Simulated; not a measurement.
Reactions of C$_{2}$H$_{6}$BFSe, SMILES `C[Se]BCF`.

Calculated with an electronic-structure code (gas phase, PBE0-D4/def2-TZVP geometries, no zero-point term in ΔE). CCSD(T)/CBS adds triple-zeta CCSD(T) − MP2 to the extrapolated MP2 energy (def2 sets, frozen cores). This one scheme is used for every species, atoms too. No spin–orbit coupling; open shells (•) take unrestricted orbitals. Spin–orbit coupling would lower the free atoms: a little for B, C, F; clearly for Se. For As, Ge, Se outer-core shells are correlated without core-valence functions, so the limit isn't a true one: a few kJ/mol of doubt a bond, and 10 to 20 or more in all where bonds break to atoms. Scalar relativity is left out up to krypton. One conformer a species, not always the lowest.

| reaction | MP2/CBS(def2) (kJ/mol) | CCSD(T)/CBS(def2) (kJ/mol) |
| --- | --- | --- |
| `C[Se]BCF` + `[AlH2][O]CCCl` → `C[Se][BH][AlH2]` + `FCOCCCl` | 195 | 183 |
| `C[Se]BCF` + `BC[SiH3]` → `B[Se]C` + `BC[SiH2]CF` | 10 | 9 |
| `C[Se]BCF` + HCl → `FCBCl` + `C[SeH]` | -2 | -3 |
| `C[Se]BCF` + `F[SiH2]Cl` → `FC[SiH](F)Cl` + `B[Se]C` | 7 | 6 |
| `C[Se]BCF` + CH₄ → `CBCF` + `C[SeH]` | 95 | 90 |
| `C[Se]BCF` → `CC[Se]BF` | -199 | -190 |
| `C[Se]BCF` + `[OH][GeH2][OH]` → `OBCF` + `C[Se][GeH2][OH]` | -77 | -78 |
| `C[Se]BCF` → `C[Se]BF` + `[CH2]` (triplet) | 257 | 252 |
| `C[Se]BCF` → B• + 2 C• + F• + 6 H• + Se• | 4069 | 4004 |
| `C[Se]BCF` + `O[AsH2]` → `C[Se][AsH2]` + `OBCF` | -121 | -120 |

Largest T1 diagnostic: 0.014, for `C[Se][BH][AlH2]`.

Wall times of runs on species here (2 to 13 atoms): PBE0-D4/def2-TZVP relaxation (22 runs), 0.65 s to 3.8 min each; PBE0-D4/def2-TZVP vibrational analysis (17 runs), 1.5 s to 3.3 min each. They ran on 2 to 4 threads of various AMD EPYC, Arm Neoverse and Intel Xeon processors (where recorded). Some hosts were shared, and the program was a development build.
